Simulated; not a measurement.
The numbers below are computed, except where a source is named.
Au+, configuration [Xe] 4f14 5d9.75 5f0.25 (fractional occupations, a model configuration). Level of theory: Dirac Kohn-Sham, HCTH/407, spin-unpolarised, spherical densities, finite nucleus; open shells fill j = l - 1/2 first; Fermi nuclear charge, rms radius 5.4371 fm (a radial shooting solver on a logarithmic mesh with Libxc functionals).

Spin-orbit splittings of the eigenvalues, e(l+1/2) - e(l-1/2), with zeta = 2 splitting/(2l+1) and mean radii in bohr:

shell  occ.  splitting (eV)  zeta (eV)  <r> j=l-1/2  <r> j=l+1/2
2p        6            1835       1223      0.05798      0.06652
3p        6           405.3      270.2       0.1735       0.1892
3d       10           87.29      34.91       0.1647       0.1695
4p        6           97.40      64.93       0.4090       0.4430
4d       10           18.19      7.274       0.4512       0.4623
4f       14           3.849      1.100       0.4933       0.5003
5p        6           16.59      11.06        1.002        1.100
5d     9.75           1.638     0.6551        1.504        1.569

Empty levels of this run are not shown, since the potential may be unsettled where no density lies.

Cost: the run behind this needed 0.94 s of wall time on one thread of Arm Neoverse V2. The host was shared with other jobs, which can slow a run.
